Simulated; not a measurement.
Values are calculated unless marked as measured or tabulated.
Exchange energies: the exact (Fock) value of the Kohn-Sham orbitals and density-functional approximations, as 100 (|E| - |E exact|)/|E exact|, negative where the magnitude is too small. Species: Fr69+ [Ar]; Li2+ 1s1; Rg [Rn] 5f14 6d10 7s1; Ag43+ [He] 2s2. Level of theory: non-relativistic Kohn-Sham, LDA (Slater exchange, Perdew-Wang correlation), spin-polarised, spherical densities, point nucleus (a radial shooting solver on a logarithmic mesh with Libxc functionals). Every spin shell is full or empty, so the densities are truly spherical. Functionals are evaluated on that one density, not self-consistently.

| functional | Fr69+ | Li2+ | Rg | Ag43+ |
|---|---|---|---|---|
| exact (hartree) | -191.559 | -0.921401 | -586.797 | -37.8713 |
| LDA | -6.31 | -14.18 | -3.29 | -12.38 |
| B88 | +0.24 | -0.77 | +0.03 | -0.08 |
| revPBE | -0.02 | -0.51 | -0.28 | +0.26 |
| RPBE | +0.06 | -0.29 | -0.26 | +0.57 |
| AM05 | -5.59 | -10.96 | -3.15 | -9.80 |
| SOGGA | -2.77 | -6.47 | -1.60 | -5.23 |
| G96 | +0.52 | -0.32 | +0.46 | -0.02 |
| EV93 | +0.56 | +3.84 | -0.61 | +4.33 |
| APBE | +0.60 | -0.43 | +0.16 | +0.65 |
| SCAN | +0.28 | +0.06 | -0.05 | -0.47 |
| MVS | -0.14 | +0.07 | 0.00 | -0.81 |

Cost: 4 timed runs behind this took 0.04 to 0.29 s of wall time each, on one thread (processor not recorded).
